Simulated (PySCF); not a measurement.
Cl₂Si, singlet, at a GFN2-xTB geometry, with bond 3-1 at 1.25 times its length.

Here is a job for PySCF.
```python
from pyscf import gto, scf, dft

mol = gto.Mole()
mol.atom = '''
    Si    0.000850    0.005274    0.923813
    Cl    1.016022    1.213194   -0.388268
    Cl   -1.271115   -1.523240   -0.696603
'''
mol.basis = '6-31g**'
mol.charge = 0
mol.spin = 0
mol.verbose = 4
mol.build()

mf = dft.RKS(mol)
mf.xc = 'pbe0'
mf.kernel()
mo_i, mo_e, stable_i, stable_e = mf.stability(internal=True, external=True, return_status=True, nroots=6, tol=1e-6)
print('internally stable:', stable_i, ' externally stable:', stable_e)
if not stable_e:
    umf = mf.to_uhf() if not hasattr(mf, 'xc') else mf.to_uks()
    umf.scf_summary = {}
    umf.kernel(umf.make_rdm1(mo_e, umf.mo_occ))
```

Problem. Predict the nuclear repulsion energy from PBE0/6-31G** in PySCF.

Solution. 153.1931 Eh

Problem. What total energy does PBE0/6-31G** give?

Solution. -1209.4398 Eh

Problem. Estimate the number of basis functions that PBE0/6-31G** returns for this input.

Solution. 54

Problem. Predict the Mulliken (on the basis functions themselves) charges in atom order from PBE0/6-31G**.

Solution. Si1 0.61, Cl2 -0.17, Cl3 -0.44

Problem. What HOMO-LUMO gap does PBE0/6-31G** give?

Solution. 4.34 eV

Problem. Give the dipole moment at the level PBE0/6-31G**.

Solution. 3.98 D
